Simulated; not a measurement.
The neptunium ion Np49+, configuration [Kr] 4d8.

Method: non-relativistic Kohn-Sham, PBE, spin-polarised, spherical densities, point nucleus; open shells are filled with parallel spins first (spin-orbit coupling, left out, can overturn this in heavy ions); relativity is left out, which matters for an element this heavy; computed with a radial shooting solver on a logarithmic mesh with Libxc functionals.

Energy parts (hartree):
part                       energy
total                 -24688.3947
kinetic                24685.7776
electron-nucleus      -54400.4793
Hartree                 5370.6917
exchange-correlation    -344.3847

Orbitals (lengths in bohr, moments of r in powers of bohr):
| orbital | occ. | eigenvalue (hartree) | <1/r> |
|---|---|---|---|
| 1s up | 1 | -3862.360 | 92.44 |
| 1s down | 1 | -3862.357 | 92.44 |
| 2s up | 1 | -743.1392 | 21.93 |
| 2s down | 1 | -743.0181 | 21.93 |
| 2p up | 3 | -722.0318 | 21.98 |
| 2p down | 3 | -721.9383 | 21.98 |
| 3s up | 1 | -250.3494 | 8.757 |
| 3s down | 1 | -250.2859 | 8.760 |
| 3p up | 3 | -240.3335 | 8.715 |
| 3p down | 3 | -240.2721 | 8.717 |
| 3d up | 5 | -221.8331 | 8.642 |
| 3d down | 5 | -221.7441 | 8.642 |
| 4s up | 1 | -115.8620 | 4.354 |
| 4s down | 1 | -115.6473 | 4.350 |
| 4p up | 3 | -111.2379 | 4.302 |
| 4p down | 3 | -111.0195 | 4.298 |
| 4d up | 5 | -102.9197 | 4.202 |
| 4d down | 3 | -102.6922 | 4.199 |

The highest occupied level is 4d down at -2794.4 eV. The spin density at the nucleus is -3.107 e/bohr^3 (1s -0.677, 2s -3.139, 3s -4.173, 4s 4.882). For comparison, the ionisation energy in NIST's Atomic Spectra Database is 2817 eV (theoretical). In exact Kohn-Sham theory the highest level is minus the ionisation energy; the functional's error, spin-orbit coupling or QED terms that a run lacks, the filling of open shells and the uncertainty of a tabulated value can all part the two.

The run behind this took 0.15 s (wall time) on one thread (processor not recorded).
